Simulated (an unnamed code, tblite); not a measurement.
Cost and result up the ladder for MoO2(CH2SiH3)2 (C2H10MoO2Si2) (17 atoms). Charge 0, multiplicity 1. Geometry: PBE-D4/def2-SVP.

```csv
atom,x (Å),y (Å),z (Å)
Mo1,0.198,-0.447,-0.067
O2,-0.376,-1.781,0.813
O3,1.459,-0.919,-1.101
C4,0.937,0.976,1.283
Si5,2.410,0.472,2.371
H6,1.229,1.859,0.667
H7,0.080,1.257,1.939
H8,2.044,-0.724,3.203
H9,3.592,0.144,1.504
H10,2.785,1.606,3.292
C11,-1.375,0.310,-1.229
Si12,-2.296,-0.913,-2.353
H13,-2.102,0.747,-0.505
H14,-0.944,1.129,-1.850
H15,-1.324,-1.596,-3.274
H16,-2.998,-1.938,-1.509
H17,-3.320,-0.184,-3.185
```

The unnamed code on 4 threads of Arm Neoverse V2 on a shared host; xTB runs through tblite. Times are rough, summed over both states, and most runs start from the orbitals of an earlier one. PBE0-D4/def2-TZVP serves as the yardstick here, not as an exact answer. The other state is a doublet.

In the def2 sets Mo takes a core potential; there is no spin–orbit coupling. The xTB rows come from tblite.

Run but left out: B2PLYP/def2-TZVP (charge +1 doublet: ⟨S²⟩ 0.98, where a pure state has 0.75).

Raw xTB energies of ions are shifted by several eV.

```csv
level,functions,vertical IE (eV),difference from PBE0-D4/def2-TZVP (eV)
GFN2-xTB,53,13.19,3.11
PBE-D4/def2-TZVP (with forces),298,9.55,-0.54
GFN1-xTB,63,14.26,4.18
PBE0-D4/def2-TZVP,298,10.09,0.00
```

Question: Estimate how long each takes.

Answer: PBE-D4/def2-TZVP (with forces) 18 s; PBE0-D4/def2-TZVP 46 s. On shared hardware such times vary by a factor of up to 3.

Wall times with 17 atoms in the input: PBE-D4/def2-TZVP single point in the unnamed code (2 runs), 6 to 12 s each on 4 threads; PBE0-D4/def2-TZVP single point in the unnamed code (2 runs), 9 to 37 s each on 4 threads. They ran on Arm Neoverse V2. The times give a sense of scale, and aren't a controlled comparison. The machines were shared, so the times are rough. The unnamed code was a development build.
